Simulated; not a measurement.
Reaction (formal exchange of groups at a C–Al bond): `CC[CH2][AlH][CH3]` + `B/C=C/[SiH3]` → `CB/C=C/[SiH3]` + `CC[CH2][AlH2]`

Calculated with an electronic-structure code (gas phase, PBE0-D4/def2-TZVP geometries, no zero-point term in ΔE). CCSD(T)/CBS is the MP2 limit (def2-TZVPP, def2-QZVPP) plus CCSD(T) − MP2 in def2-TZVPP, frozen cores. Double bonds are as drawn, so ΔE can hold a change between cis and trans. DFT in def2-TZVPP. One conformer a species, not always the lowest.

**Question.** Is it downhill or uphill in electronic energy at CCSD(T)/CBS, and by how much? (An estimate is asked.)

**Answer.** Computed: Nearly level: ΔE = -0.6 kcal/mol.

**Question.** What do these levels give: r2SCAN-D4, ωB97X-V, B2PLYP, CCSD/def2-TZVPP, CCSD(T)/def2-TZVPP, HF/def2-QZVPP? (An estimate is asked.)

**Answer.** Computed: r2SCAN-D4 -0.9, ωB97X-V -1.1, B2PLYP -0.9, CCSD/def2-TZVPP -0.9, CCSD(T)/def2-TZVPP -0.7, HF/def2-QZVPP -1.7 kcal/mol.

Largest T1 diagnostic among the species: 0.012.

In def2-TZVPP, CCSD(T) changes the Hartree–Fock value by +1.0 kcal/mol (the triples alone add +0.2 kcal/mol) and MP2 changes it by +1.4 kcal/mol.

Wall-clock times of runs on species here (11 to 16 atoms): PBE0-D4/def2-TZVPP single point (4 runs), 1.9 to 6 s each; CCSD(T)/def2-TZVPP single point (4 runs), 52 s to 7.1 min each. They ran on 2 to 4 threads of various AMD EPYC, Arm Neoverse and Intel Xeon processors. The hosts were shared with other jobs. The program was a development build.
